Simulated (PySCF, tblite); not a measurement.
Isomers of C3H8OSSi, one GFN2-xTB conformer each. Single-point energies are computed at PBE0/pcSseg-1 (PySCF, gas phase, no added dispersion term), electronic only.

Question: Rank them by PBE0/pcSseg-1 energy, lowest first (kcal/mol).
A. `[SiH3:1][O:2][C@@H:3]1[CH2:4][CH2:5][S:6]1` with Si1–O2–C3–C4 165°, O2–C3–C4–C5 -129°, C3–C4–C5–S6 9°, C4–C5–S6–C3 -8°, O2–C3–S6–C5 126°
B. `[CH3:1][O:2][C@H:3]1[SiH2:4][CH2:5][S:6]1` with C1–O2–C3–Si4 -172°, O2–C3–Si4–C5 103°, C3–Si4–C5–S6 12°, Si4–C5–S6–C3 -13°, O2–C3–S6–C5 -99°
C. `[CH2:1]=[CH:2][Si@H:3]([SH:4])[O:5][CH3:6]` with C1–C2–Si3–S4 -67°, C2–Si3–S4–H -46°, C2–Si3–O5–C6 170°
D. `[CH2:1]=[CH:2][Si@@H:3]([OH:4])[S:5][CH3:6]` with C1–C2–Si3–O4 -135°, C2–Si3–O4–H 54°, C2–Si3–S5–C6 -175°
E. `[CH3:1][C:2](=[S:3])[CH2:4][O:5][SiH3:6]` with C1–C2–C4–O5 1°, C2–C4–O5–Si6 178°

Answer: D (0.0), C (7.8), E (33.7), A (34.0), B (51.9).

As drawn, the lowest has an O–H bond, an Si–O bond and a C=C bond outside aromatic rings, which the highest lacks; the highest has a four-membered ring, which the lowest lacks. Neighbours under 2.5 kcal/mol apart (CC(=S)CO[SiH3] and [SiH3]O[C@@H]1CCS1) can change places with a better method, another conformer or zero-point energy. GFN2-xTB itself gives, in the same order: 14.0, 13.2, 8.9, 0.0, 50.1. GFN2-xTB puts [SiH3]O[C@@H]1CCS1 lowest instead; measured from each level's own lowest isomer, the values differ by up to 34.0 kcal/mol ([SiH3]O[C@@H]1CCS1: 0.0 against 34.0).

Q: Which frontier levels, dipoles and rotational constants go with these structures?

A: 
```
            SMILES  HOMO (eV, PBE0/pcSseg-1)  LUMO (eV)  dipole (D)       A, B, C (MHz)
   C=C[Si@@H](O)SC                     -6.79      -0.69        1.20    3319, 1684, 1198
    C=C[Si@H](S)OC                     -7.34      -0.65        1.20    2723, 1739, 1145
    CC(=S)CO[SiH3]                     -6.42      -1.98        2.56  6690, 952.1, 850.2
[SiH3]O[C@@H]1CCS1                     -6.52      -0.19        1.31    5277, 1428, 1194
 CO[C@H]1[SiH2]CS1                     -6.56      -0.42        1.07    3530, 1948, 1407
```

Q: What happens when harmonic zero-point energies from GFN2-xTB frequencies are added?

A: 
| SMILES | ZPE (kcal/mol) | electronic (kcal/mol) | with ZPE (kcal/mol) |
| --- | --- | --- | --- |
| C=C[Si@@H](O)SC | 64.0 | 0.0 | 0.0 |
| C=C[Si@H](S)OC | 62.8 | 7.8 | 6.6 |
| CC(=S)CO[SiH3] | 62.0 | 33.7 | 31.6 |
| [SiH3]O[C@@H]1CCS1 | 63.4 | 34.0 | 33.4 |
| CO[C@H]1[SiH2]CS1 | 63.7 | 51.9 | 51.6 |

The zero-point energies span 2.0 kcal/mol. The order is unchanged.

Q: As an exercise, what shares would exp(−E/RT) give at 1000 K from these electronic energies alone (no entropy, no degeneracies)?

A: RT = 1.987 kcal/mol: C=C[Si@@H](O)SC 98.1 %, C=C[Si@H](S)OC 1.9 %, CC(=S)CO[SiH3] under 0.1 %, [SiH3]O[C@@H]1CCS1 under 0.1 %, CO[C@H]1[SiH2]CS1 under 0.1 %.

Wall times with 14 atoms in the input: PBE0/pcSseg-1 NMR shielding in PySCF (5 runs), 18 to 75 s each. They ran on one thread of various Arm Neoverse and Intel Xeon processors. The hosts were shared, so the times are rough.
